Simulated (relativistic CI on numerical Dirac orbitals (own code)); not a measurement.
Method of calculation: Dirac-Coulomb-Breit CI, separate exchange-only KLI orbitals for each configuration, model QED (radiative potential, 1s self-energy scaled to tabulated hydrogen-like ionisation energies), unscaled Slater integrals (own radial code, finite nucleus).

The strongest absorption lines from the ground level of an ion, among the configurations computed and to levels below about 1530 eV (vacuum wavelength in Å, gf): 8.8931 (0.55), 14.832 (4), 14.966 (0.96), 15.522 (1.1), 28.264 (3.9), 30.183 (1.1), 30.828 (1.9), 32.000 (0.61).

Q: Which ion is it?
A. Cn⁷⁵⁺
B. No⁶³⁺
C. No⁶⁵⁺
D. No⁶⁷⁺

A: C. No⁶⁵⁺ has 37 electrons and the ground level 4s2 4p6 4d 2D_3/2; the strongest line goes to 4s2 4p5 4d2 2D°_3/2. The pattern of lines fixes the number of electrons, and along that sequence the line energies rise steadily with the charge (about as its square where n changes within one kind of shell, about linearly where n is kept but much faster in heavy ions where fine structure, which grows about as Z⁴, sets the gap, and irregularly where shells cross), which fixes Z. Configurations outside the model, such as inner-shell arrays, can give stronger lines. At this charge energies of transitions that change n are usually good to better than 1 %, and those within a shell (Δn = 0) to a few per cent.

LS names give the leading component of a level, which can be under half, so a name can repeat, a term be missing and a line seem to break the LS rules.

Time and hardware: the run behind this needed 1.7 s of wall time on one thread of Arm Neoverse V2. The host was shared with other jobs, which can slow a run.
